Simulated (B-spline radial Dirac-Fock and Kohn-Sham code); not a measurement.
**Pu⁴⁸⁺: scattering cross sections and density moments**

System: plutonium as Pu⁴⁸⁺ in the configuration 1s2 2s2 2p6 3s2 3p6 3d10 4s2 4p6 4d10.

Input file task.json (cfg lists n, l and occupation; rrms is the nuclear radius in fm):

```json
{"items": [{
  "Z": 94,
  "q": 48,
  "cfg": [[1, 0, 2], [2, 0, 2], [2, 1, 6], [3, 0, 2], [3, 1, 6], [3, 2, 10], [4, 0, 2], [4, 1, 6], [4, 2, 10]],
  "A": 244,
  "rrms": 5.8948,
  "do": ["scatter"],
  "s": [0.0, 0.05, 0.1, 0.15, 0.2, 0.25, 0.3, 0.35, 0.4, 0.45, 0.5, 0.6, 0.7, 0.8, 0.9, 1.0, 1.1, 1.2, 1.4, 1.6, 1.8, 2.0, 2.5, 3.0, 3.5, 4.0, 5.0, 6.0],
  "pz": [0, 0.1, 0.2, 0.3, 0.4, 0.5, 0.6, 0.8, 1.0, 1.2, 1.4, 1.6, 1.8, 2.0, 2.5, 3.0, 4.0, 5.0, 7.0, 10.0, 15.0, 20.0, 30.0, 40.0, 60.0, 100.0],
  "hv_scatter": [1000, 2000, 8047.8, 17479.3, 20000, 200000, 500000, 1000000]
}]}
```

Command: `python xray_run.py task.json out`

Calculated with an atomic code on a B-spline grid, using Dirac-Fock orbitals of the configuration average with a finite nucleus.

```
Sum of ⟨r⟩                          : 8.432 bohr
Sum of ⟨r²⟩                         : 2.349 bohr²
Sum of ⟨1/r⟩                        : 734.49 per bohr
Langevin diamagnetic susceptibility : -1.86 × 10⁻⁶ cm³/mol
Lamb shielding (α²/3)Σ⟨1/r⟩         : 13040 ppm
```

Coherent scattering is the Thomson cross section weighted by f₀², without anomalous dispersion; incoherent scattering is Klein-Nishina weighted by S. The Lamb formula is the non-relativistic shielding expression. Electron correlation is left out. A dash stands where the photon energy is too low for the approximation behind that column; near and below the binding energies the other columns are rough too.

```tsv
hν (keV)	coherent (b)	incoherent (b)	incoherent per electron (b)
1	1404	–	–
2	1394	–	–
8.0478	1213	–	–
17.4793	798.7	5.219	0.113
20	707.7	6.105	0.133
200	26.97	15.80	0.344
500	5.155	12.56	0.273
1000	1.378	9.485	0.206
```

Incoherent scattering overtakes coherent scattering between 200 and 500 keV.
